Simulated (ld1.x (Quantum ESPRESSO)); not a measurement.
# Fm, RRKJ: configuration errors across variants

fermium (Fm), norm-conserving RRKJ (Kleinman–Bylander form), made with ld1.x (Quantum ESPRESSO) 7.5 (PBE, scalar-relativistic). Core [Xe] 4f14, reference 5d10 5f11 6s2 6p6 6d1 7s2 7p0. Waves: 6s (bound): rc 1.95 bohr; 5d (bound): rc 1.10 bohr; 5f (bound): rc 1.00 bohr; 6p (bound): rc 2.10 bohr. Local part: the p channel. Core correction: none.

Occupied shells without a wave of their own: 6d, 7s. They enter only through the test configuration that unscreens the potential.

All-electron excitation energies from the reference (eV): (1) 5d10 5f12 6s2 6p6 6d0 7s2 7p0 -6.379; (2) 5d10 5f12 6s2 6p6 6d0 7s1 7p0 0.356; (3) 5d10 5f12 6s2 6p6 6d0 7s0 7p0 12.987; (4) 5d10 5f11 6s2 6p6 6d1 7s1 7p0 7.603; (5) 5d9 5f12 6s2 6p6 6d0 7s2 7p0 137.392.

For the base: The 6d, 7s levels have no wave, so the channel is fitted at the deeper level alone: the likely source of the large errors.

On the changes marked as counting shells twice: ld1.x takes every shell without a wave as core, so the model core holds the marked electrons as well and exchange and correlation see them twice. This cancels in the reference configuration, but the file is broken for other ones, and its errors say nothing about a proper core correction.

Tests that are not counted but printed errors over 1 eV. “base”: 5d10 5f12 6s2 6p6 6d0 7s0 7p2 (solver errors, printed error -8.8 eV); 5d10 5f12 6s2 6p6 6d0 7s1 7p1 (solver errors, printed error -1.7 eV). “wave 5d (bound): rc 1.10 bohr becomes 5d (bound): rc 1.08 bohr”: 5d10 5f12 6s2 6p6 6d0 7s0 7p2 (solver errors, printed error -8.8 eV); 5d10 5f12 6s2 6p6 6d0 7s1 7p1 (solver errors, printed error -1.7 eV). “core correction a·sin(br)/r model core inside 0.82 bohr (6d, 7s counted twice)”: 5d10 5f12 6s2 6p6 6d0 7s0 7p2 (solver errors, printed error -12144 eV); 5d10 5f12 6s2 6p6 6d0 7s1 7p1 (solver errors, printed error -2.0 eV). “wave 5f (bound): rc 1.00 bohr becomes 5f (bound): rc 0.72 bohr”: 5d10 5f12 6s2 6p6 6d0 7s0 7p2 (solver errors, printed error -8.8 eV); 5d10 5f12 6s2 6p6 6d0 7s1 7p1 (solver errors, printed error -1.7 eV).

7 further variants failed, have other tests or too few solved ones, and are left out.

The file “base” misses its own reference levels by 1.2 eV. The file “wave 5d (bound): rc 1.10 bohr becomes 5d (bound): rc 1.08 bohr” misses its own reference levels by 1.2 eV. The file “core correction a·sin(br)/r model core inside 0.82 bohr (6d, 7s counted twice)” misses its own reference levels by 1.2 eV. The file “wave 5f (bound): rc 1.00 bohr becomes 5f (bound): rc 0.72 bohr” misses its own reference levels by 1.2 eV.

Errors AE − PS in meV (a dash: test not solved or not reliable):

| change | (1) | (2) | (3) | (4) | (5) | bound ghosts |
| --- | --- | --- | --- | --- | --- | --- |
| base | +426 | -40 | -1066 | -1268 | +1305 | none |
| wave 5d (bound): rc 1.10 bohr becomes 5d (bound): rc 1.08 bohr | +426 | -40 | -1066 | -1269 | +1305 | none |
| core correction a·sin(br)/r model core inside 0.82 bohr (6d, 7s counted twice) | +409 | -265 | -1734 | -1367 | +1188 | none |
| wave 5f (bound): rc 1.00 bohr becomes 5f (bound): rc 0.72 bohr | +425 | -41 | -1065 | -1269 | +1335 | none |

Problem. Give the same row for: local potential the s channel.

Solution. –, –, –, –, –; bound ghosts: none. Not counted: all (the test run did not reproduce the reference configuration, from which every error is measured).

Cost: 5 timed runs behind this took 4.3 to 13 s of wall time each (median 4.5 s), on one thread (processor not recorded).
